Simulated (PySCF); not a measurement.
## A survey of ³¹P NMR shifts

[PySCF: σ from GIAO-PBE0/pcSseg-1; GFN2-xTB structure; no relativistic terms; single conformer; in vacuum; fast rotation and ring inversion assumed for equivalent nuclei]

Shieldings were converted by a linear fit to measured shifts: ³¹P (scatter 18.1 ppm rms vs H3PO4, solution or neat liquid). Occasional misses reach two or three times the rms, and more in compound classes unlike the fitted ones.

**Question.** Give the ³¹P shifts of `C/C=C/[P@@](C)(=O)C(F)(F)F`, `C#CC[P@@](=S)(CP)C(C)=O`.

**Answer.** 
```csv
compound,environment,δ (ppm)
C/C=C/[P@@](C)(=O)C(F)(F)F,"phosphorus bonded to 3 C, O",8.8
[CH:1]#[C:2][CH2:3][P@@:4](=[S:5])([CH2:6][PH2:7])[C:8]([CH3:9])=[O:10],"P4: phosphorus bonded to 3 C, S",23.5
[CH:1]#[C:2][CH2:3][P@@:4](=[S:5])([CH2:6][PH2:7])[C:8]([CH3:9])=[O:10],"P7: phosphorus bonded to C, 2 H",-150.8
```

**Question.** Match the shifts 29.3, 7.7, -17.0, -35.5, -100.5 ppm to `C=CP(C)[SiH3]`, `Cc1ccc(C#P)cc1`, `C[C@H]1C[P@](=O)(C(F)(F)F)C1`, `FC(F)(F)P1CCOCC1`, `[SiH3]C1CPC1`.

**Answer.** 29.3: Cc1ccc(C#P)cc1 (phosphorus bonded to C); 7.7: C[C@H]1C[P@](=O)(C(F)(F)F)C1 (phosphorus bonded to 3 C, O, in a 4-membered ring); -17.0: [SiH3]C1CPC1 (phosphorus bonded to 2 C, H, in a 4-membered ring); -35.5: FC(F)(F)P1CCOCC1 (phosphorus bonded to 3 C, in a 6-membered ring); -100.5: C=CP(C)[SiH3] (phosphorus bonded to 2 C, Si).

Time and hardware: 7 timed runs behind this (PBE0/pcSseg-1 NMR shielding; inputs of 14 to 20 atoms) took 11 s to 1.9 min of wall time each (median 40 s), on one thread of various Arm Neoverse and Intel Xeon processors (where recorded). Some hosts were shared with other jobs, which can slow a run.
